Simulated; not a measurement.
`C[CH](C)[In]([OH])[CH](C)C` + H₂ → `C[CH](C)[InH][CH](C)C` + H₂O  (hydrogenolysis of the In–O bond)

Computed with an electronic-structure code on PBE0-D4/def2-TZVP structures; ΔE is electronic, products minus reactants. CCSD(T)/CBS adds triple-zeta CCSD(T) − MP2 to the extrapolated MP2 energy (def2 sets, frozen cores). This one scheme is used for every species. DFT in def2-TZVPP. B3LYP here is the variant with VWN-RPA as its local correlation; programs differ in this. def2 core potentials past Kr. For In outer-core shells are correlated without core-valence functions, which leaves a few kJ/mol of doubt a bond. Each species was taken in one conformer, which may not be the lowest.

CCSD(T)/CBS gives +37.1 kJ/mol.

Question: Another level gave +37.4 kJ/mol. Which?
A. PBE-QIDH/def2-TZVPP
B. B3LYP/def2-TZVPP
C. BHLYP/def2-TZVPP
D. PBE-D4/def2-TZVPP

Answer: D. PBE-D4 37.4, PBE-QIDH 26.3, BHLYP 21.9, B3LYP 31.8 kJ/mol.

Largest T1 diagnostic among the species: 0.013.

From BLYP to BHLYP (50 % exact exchange), in def2-TZVPP and without D4, ΔE moves by −20.2 kJ/mol. Leaving LDA and LC-ωPBE aside and taking each functional with its dispersion term where it has one, the values, not all of them listed here, spread over 21.7 kJ/mol, from HSE06-D4 to BLYP-D4. LDA lies −4.9 kJ/mol from PBE without D4.

CCSD(T)/CBS has its own doubt, a few kJ/mol and more with outer-core shells, so smaller differences from it don't rank the levels.

Wall times of runs on species here (2 to 23 atoms): PBE0-D4/def2-TZVP vibrational analysis (2 runs), 0.15 to 0.8 s each on 2 threads; CCSD(T)/def2-TZVPP single point (4 runs), 0.1 to 94 s each on 2 to 4 threads, plus one NVIDIA H100 GPU for 2 of the runs. The processor was AMD EPYC 7R13 (where recorded). Some hosts and some GPUs were shared with other jobs. The program was a development build.
